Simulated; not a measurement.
Input (RI-MP2/def2-TZVPP):
A basis named .json is the Basis Set Exchange file of that set.

Input:
```yaml
crystal:
  periodic: [false, false, false]
  atoms:
    - {symbol: Pb, position_ang: [-0.00119146, 0.00638157, 0.63746618]}
    - {symbol: Cl, position_ang: [0.89090641, 1.01631851, -1.54608692]}
    - {symbol: Cl, position_ang: [-0.88515935, -1.04710020, -1.52874995]}
basis:
  gaussian:
    orbitals: def2-TZVPP
    fitting: {mean_field: def2-universal-jkfit, correlation: def2-TZVPP-RIFIT.json}
total_charge: 1
magnetization: {spin_polarized: true, initial_magnetization: 1}
correlation: {method: mp2, electrons: outside_noble_gas}
```

Output:

```
Functional definition: HF
integrals: 0.08 GiB planned
507 factors; integrals over basis functions are off by at most 1.4e0 eV
430 factors; integrals over basis functions are off by at most 7.9e-1 eV
mean field: 0.41 GiB planned
mean field evaluation 1: about -30212.7918 eV, gradient 3.0e1 eV
mean field evaluation 2: about -30215.8185 eV, gradient 2.8e1 eV
mean field evaluation 4: about -30219.5104 eV, gradient 1.8e0 eV
mean field evaluation 8: about -30219.6715 eV, gradient 2.8e-1 eV
mean field evaluation 16: about -30219.6822 eV, gradient 6.1e-4 eV
mean field evaluation 32: about -30221.8375 eV, gradient 6.6e-1 eV
mean field evaluation 64: about -30220.8298 eV, gradient 6.3e0 eV
mean field evaluation 96: about -30220.5345 eV, gradient 7.6e-1 eV
mean field -30221.87964184 eV, -1110.6335917119 hartree, gradient 2.1e-6 eV, S^2 0.783247; 10 other end points of the search recorded, 0 dependent functions left out
19 core orbitals not correlated
reference -30221.87964184 eV, -1110.6335917119 hartree; 9, 8 occupied and 106, 107 virtual orbitals, 430 factors
second order -11.59723488 eV of doubles, -0.00000000 eV of singles
Total energy: -30233.47687672 eV, -1111.0597822328 hartree
```
